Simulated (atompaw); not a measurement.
## At: PAW (atompaw) pseudisation with PBE, scalar-relativistic reference atom.

astatine (At), PAW, made with atompaw 4.2.0.5 (PBE, scalar-relativistic). Core [Xe] 4f14, reference 5d10 6s2 6p5. Waves: 6s (bound): rc 2.00 bohr; 6s channel at 2.1 Ry: rc 2.00 bohr; 6p (bound): rc 2.70 bohr; 6p channel at -0.4 Ry: rc 2.70 bohr; 5d (bound): rc 2.70 bohr; 5d channel at -0.9 Ry: rc 1.30 bohr. Local part: bessel scheme, radius 1.85 bohr. Core correction: smooth core density matched at 1.70 bohr. Augmentation charge: besselshape compensation charge, radius 2.65 bohr; PAW radius 2.70 bohr; waves and projectors: custom rrkj vanderbiltortho.

All-electron outer shells of the reference configuration (PBE, scalar-relativistic, ld1.x):

```
shell  level (eV)  outermost node (bohr)  outermost maximum (bohr)
   5s     -186.52                   0.43                      0.74
   5p     -116.83                   0.46                      0.82
   5d      -39.62                   0.49                      0.97
   6s      -19.37                   0.93                      1.70
   6p       -6.67                   1.07                      2.19
```

What the tests gave:

```json
{
 "Cutoffs needed": "15 Ry and 25 Ry (the cutoffs (Ry, on a coarse ladder) from which the occupation-weighted sum of valence levels, in a spherical-Bessel basis at the reference potential, stays within 10 and 1 mRy of its value at 400 Ry)",
 "Ghost test": "no extra level below or beside the all-electron valence levels (s, p, d, f tested) (spherical-Bessel basis up to 400 Ry, 20 bohr box)",
 "Lowest eigenvalue of the overlap operator": "0.44 (s channel)",
 "Overlap eigenvalues printed by atompaw (projector basis)": "0.26, 0.293, 4.7, 47.5, 97, 5.11e+03",
 "Share of each valence orbital outside the PAW sphere": "6s 13 %, 6p 41 %, 5d 0 %"
}
```

Generation and tests took about 6.7 s on one core of a shared server CPU.
